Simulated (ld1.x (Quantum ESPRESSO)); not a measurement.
## Pseudopotential generation for Cm (Z = 96): ultrasoft, PBEsol, scalar-relativistic.

```
Element                 : Cm (Z = 96)
Generator               : ld1.x (Quantum ESPRESSO) 7.5
Type                    : ultrasoft
Functional              : PBEsol
Relativity              : scalar-relativistic
Frozen core             : [Xe] 4f14 5d10
Valence charge          : 18
Reference configuration : 5f7 6s2 6p6 6d1 7s0 7p0 (charge +2)
Partial waves           : 6s (bound): rcut 1.70, rcutus 2.30 bohr; 7s (bound, empty): rcut 1.70, rcutus 2.30 bohr; 6p (bound): rcut 2.35, rcutus 2.85 bohr; 7p (bound, empty): rcut 2.35, rcutus 2.85 bohr; 6d (bound): rcut 1.85, rcutus 2.40 bohr; 6d channel at 0.45 Ry: rcut 1.85, rcutus 2.40 bohr; 5f (bound): rcut 1.15, rcutus 1.20 bohr; 5f channel at 2.55 Ry: rcut 1.15, rcutus 1.20 bohr
Local potential         : all-electron potential smoothed inside 2.35 bohr (lloc = -1)
Core correction         : a·sin(br)/r model core inside 0.60 bohr
Augmentation charge     : PSQ, inside the norm-conserving radii
```

Q: Does the generator finish with these settings?

A: Yes, a potential is produced and its reference levels are reproduced.

Q: Is the overlap operator S = 1 + Σ q|β⟩⟨β| positive definite (Bessel basis up to 400 Ry)?

A: No: its lowest eigenvalue is -0.152, in the p channel, so the generalised eigenproblem breaks down once the basis is large enough.

Q: Tests: 5f7 6s2 6p6 6d1 7s2 7p0; 5f7 6s2 6p6 6d1 7s1 7p0; 5f7 6s2 6p6 6d0 7s0 7p0; 5f6 6s2 6p6 6d1 7s2 7p0; 5f7 6s2 6p6 6d1 7s0 7p2; 5f7 6s2 6p6 6d1 7s0 7p1; 5f7 6s2 6p6 6d1 7s1 7p1. Which has the largest error in its energy relative to the reference configuration, and how large is it?

A: 5f6 6s2 6p6 6d1 7s2 7p0, with +49 meV (all-electron minus pseudo) on -7.40 eV.

The ghost test of this file was not conclusive. Its overlap operator is not positive definite in a basis up to 400 Ry (lowest eigenvalue p -0.15), so the file is unfit for use: the generalised eigenproblem breaks down once the basis is large enough, and its test numbers describe a broken file.

Time and hardware: the run behind this needed 5 s of wall time on one thread (processor not recorded).
